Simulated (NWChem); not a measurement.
```
                     SMILES          formula       geometry optimised at
-  ------------------------  ---------------  --------------------------
A  [NH]=[Mo]([SH])(=[S])[F]         MoNH2S2F               PBE0/def2-SVP
B   [O]=[Mo]([F])(=[S])[Cl]          MoSOClF               PBE0/def2-SVP
C                 C#C/C=C\F            C4H3F         PBE-D3(BJ)/def2-SVP
D                    C[Si]S  CH4SSi, singlet  B3LYP/6-31G* (spherical d)
```

Rank by dipole moment, lowest first, as NWChem gives it at PBE0/def2-SVP; def2 core potentials past Kr. Flexible species stand in one conformer each, which need not be the lowest.

D (0.35 D), B (0.75 D), C (1.32 D), A (2.84 D)
